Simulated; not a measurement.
Reactions of CH₈BNSSi, SMILES `N[SiH2]CBS`.

Program: an electronic-structure code. Geometries: PBE0-D4/def2-TZVP. ΔE: electronic, gas phase. CBS: MP2 limit from def2 TZ/QZ plus the TZ coupled-cluster correction, frozen cores. This one scheme is used for every species. Functionals use def2-TZVPP. Each species was taken in one conformer, which may not be the lowest.

```tsv
reaction	B2PLYP (kcal/mol)	CCSD(T)/CBS(def2) (kcal/mol)
`N[SiH2]CBS` + `CCCF` → `CCCBS` + `N[SiH2]CF`	14.2	14.4
`N[SiH2]CBS` + H–F → `N[SiH2]CF` + `BS`	29.6	33.9
`N[SiH2]CBS` + `CS[SiH](N)Cl` → `N[SiH2]S[SiH](N)Cl` + `CCBS`	-14.9	-15.0
`N[SiH2]CBS` + `BNC` → `BN(C)[SiH2]N` + `CBS`	-8.0	-7.5
`N[SiH2]CBS` + `CO[SiH](N)F` → `N[SiH2]O[SiH](N)F` + `CCBS`	-37.7	-37.8
```

Largest T1 diagnostic: 0.015, for `BS`.

Wall times of runs on species here: PBE0-D4/def2-TZVP vibrational analysis (9 runs), 1.2 s to 4.3 min each. They ran on 2 to 4 threads of various AMD EPYC, Arm Neoverse and Intel Xeon processors (where recorded). Some shared hosts; development build.
